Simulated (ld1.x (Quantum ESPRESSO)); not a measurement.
# Building the ultrasoft potential for Mn (PW91, scalar-relativistic).

```json
{
  "Element": "Mn (Z = 25)",
  "Generator": "ld1.x (Quantum ESPRESSO) 7.5",
  "Type": "ultrasoft",
  "Functional": "PW91",
  "Relativity": "scalar-relativistic",
  "Frozen core": "[Ne]",
  "Valence charge": "15",
  "Reference configuration": "3s2 3p6 3d5 4s1.75 4p0.25",
  "Partial waves": "3s (bound): rcut 1.18, rcutus 1.48 bohr; 4s (bound): rcut 1.18, rcutus 1.48 bohr; 3p (bound): rcut 1.64, rcutus 1.94 bohr; 4p (bound): rcut 1.64, rcutus 1.94 bohr; 3d (bound): rcut 1.34, rcutus 1.74 bohr; 3d channel at 2.25 Ry: rcut 1.34, rcutus 1.74 bohr",
  "Local potential": "all-electron potential smoothed inside 1.64 bohr (lloc = -1)",
  "Core correction": "Bessel-smoothed model core inside 0.70 bohr",
  "Augmentation charge": "PSQ, inside the norm-conserving radii"
}
```

All-electron outer shells of the reference configuration (PW91, scalar-relativistic, ld1.x):

| shell | level (eV) | outermost node (bohr) | outermost maximum (bohr) |
| --- | --- | --- | --- |
| 2s | -744.54 | 0.08 | 0.23 |
| 2p | -630.95 | – | 0.19 |
| 3s | -86.32 | 0.34 | 0.74 |
| 3p | -55.08 | 0.31 | 0.75 |
| 3d | -7.27 | – | 0.76 |
| 4s | -5.44 | 1.05 | 2.51 |
| 4p | -1.63 | 1.16 | 3.38 |

Calculated quality:

```json
{"Cutoffs needed": "40 Ry and 60 Ry (the cutoffs (Ry, on a coarse ladder) from which the occupation-weighted sum of valence levels, in a spherical-Bessel basis at the reference potential, stays within 10 and 1 mRy of its value at 400 Ry)", "Ghost test": "no extra level below or beside the all-electron valence levels (s, p, d, f tested) (spherical-Bessel basis up to 400 Ry, 20 bohr box)", "Largest excitation error": "+22 meV (all-electron minus pseudo) for 3s2 3p6 3d4 4s0 4p0, out of 7 test configurations", "Lowest eigenvalue of the overlap operator": "0.13 (s channel)", "Density cutoff estimated by the generator": "266 Ry"}
```

Generation and tests took about 2.7 s on one core of a shared server CPU.
